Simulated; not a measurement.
Z-matrix (Å, degrees):
```
Si
C 1 1.820
N 1 1.691 2 50.7
Cl 1 2.045 2 118.3 3 109.1
H 1 1.471 2 128.4 3 -98.9
H 2 1.090 1 116.2 3 -107.1
H 2 1.087 1 125.6 3 100.1
H 3 1.007 1 132.3 2 110.3
```

The species carries charge 0 and has multiplicity 1.

Q: List the r2SCAN/def2-TZVPP orbital energies in eV (the Gaussian-basis code of the program). (Best estimate.)

A: The calculation gave: Occupied: -2753.53, -1792.11, -385.14, -273.75, -254.93, -193.46, -193.33, -193.32, -142.46, -97.38, -97.32, -97.27, -23.49, -21.62, -16.70, -13.96, -12.21, -11.33, -9.86, -9.25, -8.88, -8.23, -7.43, -6.00. Lowest empty: -0.45, 0.00, 0.81, 2.01, 2.15, 2.46, 3.71, 3.92.
